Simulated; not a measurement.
Reaction (formal exchange of groups at a C–Ge bond): `[CH3][Ge]([F])([F])[C]#N` + `CCC(=O)OC` → `CCOC(=O)CC` + `N#[C][GeH]([F])[F]`

Isolated molecules relaxed with PBE0-D4/def2-TZVP; ΔE leaves out vibrations. CCSD(T)/CBS adds triple-zeta CCSD(T) − MP2 to the extrapolated MP2 energy (def2 sets, frozen cores). For Ge outer-core shells are correlated without core-valence functions, which leaves a few kJ/mol of doubt a bond. Scalar relativity is left out up to krypton. One conformer a species, not always the lowest.

```json
{"species": "`[CH3][Ge]([F])([F])[C]#N`", "SCS-MP2/def2-TZVPP energy (Eh)": "-2407.62999"}
{"species": "`CCC(=O)OC`", "SCS-MP2/def2-TZVPP energy (Eh)": "-307.12844"}
{"species": "`CCOC(=O)CC`", "SCS-MP2/def2-TZVPP energy (Eh)": "-346.35560"}
{"species": "`N#[C][GeH]([F])[F]`", "SCS-MP2/def2-TZVPP energy (Eh)": "-2368.38535"}
```

Q: Work out ΔE.

A: ΔE = (-346.35560) + (-2368.38535) − (-2407.62999) − (-307.12844) = 0.01748 Eh = +45.9 kJ/mol. CCSD(T)/CBS gives +47.3 kJ/mol.

Largest T1 diagnostic among the species: 0.013.

Wall times of runs on species here: PBE0-D4/def2-TZVP vibrational analysis (2 runs), 2.1 to 3.1 min each. They ran on 2 to 4 threads of Arm Neoverse V1 (where recorded), plus one NVIDIA H100 GPU for one of the runs. Some shared hosts and GPUs; development build.
